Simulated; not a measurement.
Gas-phase electronic energies from the program, PBE0-D4/def2-TZVP geometries. CCSD(T)/CBS adds triple-zeta CCSD(T) − MP2 to the extrapolated MP2 energy (def2 sets, frozen cores). This one scheme is used for every species. DFT in def2-TZVPP. B3LYP here is the variant with VWN-RPA as its local correlation; programs differ in this. One conformer a species, not always the lowest.

Reaction (substitution at a C–N bond): `C=C=NC` + `[NH2][Al]([OH])[SiH3]` → `C[O][Al]([NH2])[SiH3]` + `C=C=N`

Question: Is it downhill or uphill in electronic energy at CCSD(T)/CBS, and by how much? (Best estimate.)

Answer: The calculation gave: Uphill: ΔE = +9.5 kcal/mol.

Question: What do these levels give: PBE-D4, r2SCAN-D4, ωB97X-V, ωB97M-V, PBE, r2SCAN, B3LYP, HF/def2-TZVPP, CCSD/def2-TZVPP, CCSD(T)/def2-TZVPP, MP2/def2-QZVPP, HF/CBS(def2)? (Estimate.)

Answer: The calculation gave: PBE-D4 8.9, r2SCAN-D4 8.6, ωB97X-V 8.1, ωB97M-V 8.3, PBE 9.2, r2SCAN 8.7, B3LYP 8.5, HF/def2-TZVPP 7.4, CCSD/def2-TZVPP 8.7, CCSD(T)/def2-TZVPP 8.9, MP2/def2-QZVPP 10.9, HF/CBS(def2) 7.4 kcal/mol.

Largest T1 diagnostic among the species: 0.015.

In def2-TZVPP, CCSD(T) changes the Hartree–Fock value by +1.5 kcal/mol (the triples alone add +0.3 kcal/mol) and MP2 changes it by +3.1 kcal/mol.

Wall times of runs on species here (6 to 13 atoms): PBE-D4/def2-TZVPP single point (4 runs), 0.6 to 3.8 s each; CCSD(T)/def2-TZVPP single point (4 runs), 4.2 s to 4.2 min each. They ran on 2 to 4 threads of Arm Neoverse V1 or Arm Neoverse V2. The hosts were shared, so the times are rough. The program was a development build.
